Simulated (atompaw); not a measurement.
# Plane-wave convergence, PAW (atompaw) potential for Cf (Z = 98)

```json
{
  "Element": "Cf (Z = 98)",
  "Generator": "atompaw 4.2.0.5",
  "Type": "PAW",
  "Functional": "PBE",
  "Relativity": "scalar-relativistic",
  "Frozen core": "[Xe] 4f14 5d10",
  "Valence charge": "20",
  "Reference configuration": "5f10 6s2 6p6 6d0 7s0 7p0 (charge +2)",
  "Partial waves": "6s (bound): rc 1.40 bohr; 7s (bound, empty): rc 2.00 bohr; 6p (bound): rc 2.35 bohr; 7p (bound, empty): rc 3.00 bohr; 6d (bound, empty): rc 3.00 bohr; 6d channel at 4.65 Ry: rc 3.00 bohr; 5f (bound): rc 1.35 bohr; 5f channel at 0.95 Ry: rc 1.35 bohr",
  "Local potential": "bessel scheme, radius 2.95 bohr",
  "Core correction": "smooth core density matched at 1.85 bohr",
  "Augmentation charge": "sinc compensation charge, radius 2.70 bohr; PAW radius 3.00 bohr; waves and projectors: custom rrkj gramschmidtortho"
}
```

The pseudo-atom Hamiltonian at the reference potential is diagonalised in spherical Bessel functions j_l(qr) that vanish at 20 bohr, with q² up to the cutoff. All-electron valence levels (Ry): 6s -5.1951, 7s -1.1303, 6p -2.8261, 7p -0.7297, 6d -0.9638, 5f -1.3475.

How do the lowest levels (Ry) of each channel move with the cutoff, and are there ghosts?

| cutoff (Ry) | s #1 | s #2 | p #1 | p #2 | p #3 | d #1 | d #2 | f #1 | Σ f·Δε (mRy) |
| --- | --- | --- | --- | --- | --- | --- | --- | --- | --- |
| 8 | -5.1786 | -1.0847 | -2.7025 | -0.7296 | -0.3303 | -0.9549 | -0.3675 | -0.3067 | 11181.9 |
| 21 | -5.1929 | -1.1297 | -2.8257 | -0.7297 | -0.3303 | -0.9638 | -0.3679 | -0.3369 | 10111.6 |
| 45 | -5.1946 | -1.1303 | -2.8260 | -0.7297 | -0.3304 | -0.9638 | -0.3679 | -1.1154 | 2322.4 |
| 70 | -5.1948 | -1.1303 | -2.8260 | -0.7297 | -0.3304 | -0.9638 | -0.3679 | -1.3429 | 46.8 |
| 120 | -5.1950 | -1.1303 | -2.8260 | -0.7297 | -0.3304 | -0.9638 | -0.3679 | -1.3473 | 2.6 |
| 230 | -5.1950 | -1.1303 | -2.8260 | -0.7297 | -0.3304 | -0.9638 | -0.3679 | -1.3475 | 0.2 |
| 400 | -5.1950 | -1.1303 | -2.8260 | -0.7297 | -0.3304 | -0.9638 | -0.3679 | -1.3475 | 0.0 |

Result: no extra level below or beside the all-electron valence levels (s, p, d, f tested); 10 mRy is reached at 110 Ry and 1 mRy at 180 Ry.

The atompaw run behind this took 12 s of wall time on one thread (processor not recorded).
